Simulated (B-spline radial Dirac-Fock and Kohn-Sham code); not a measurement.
# Form factor and incoherent scattering function of W⁶⁺

System: the W⁶⁺ ion, 1s2 2s2 2p6 3s2 3p6 3d10 4s2 4p6 4d10 4f14 5s2 5p6, inside a Watson sphere of charge -6 and radius 2 Å (a model of the Madelung potential; inside it an electron's potential energy is raised by 43.2 eV).

Level of theory: Dirac-Fock orbitals of the configuration average with a finite nucleus; a radial B-spline solver. f₀ is the Fourier transform of the spherical electron density, S the Waller-Hartree incoherent function, and s = sin θ/λ.

| s (Å⁻¹) | f₀ | S |
| --- | --- | --- |
| 0 | 68.000 | 0.000 |
| 0.05 | 67.561 | 0.440 |
| 0.1 | 66.284 | 1.668 |
| 0.15 | 64.286 | 3.448 |
| 0.2 | 61.733 | 5.512 |
| 0.25 | 58.814 | 7.654 |
| 0.3 | 55.709 | 9.765 |
| 0.35 | 52.571 | 11.806 |
| 0.4 | 49.511 | 13.772 |
| 0.45 | 46.601 | 15.657 |
| 0.5 | 43.878 | 17.449 |
| 0.6 | 39.015 | 20.720 |
| 0.7 | 34.858 | 23.598 |
| 0.8 | 31.282 | 26.184 |
| 0.9 | 28.197 | 28.564 |
| 1 | 25.548 | 30.783 |
| 1.1 | 23.298 | 32.862 |
| 1.2 | 21.412 | 34.820 |
| 1.4 | 18.554 | 38.431 |
| 1.6 | 16.576 | 41.652 |
| 1.8 | 15.102 | 44.453 |
| 2 | 13.865 | 46.825 |
| 2.5 | 11.083 | 51.223 |
| 3 | 8.676 | 54.246 |
| 3.5 | 6.919 | 56.522 |
| 4 | 5.802 | 58.321 |
| 5 | 4.644 | 60.967 |
| 6 | 3.895 | 62.777 |

f₀ starts at the number of electrons, 68, and has fallen to half at s ≈ 0.72 Å⁻¹. The sum of ⟨r²⟩ over the electrons is 24.03 bohr².

Values without a named source are computed, but for edge energies of neutral atoms, which are taken from tables.
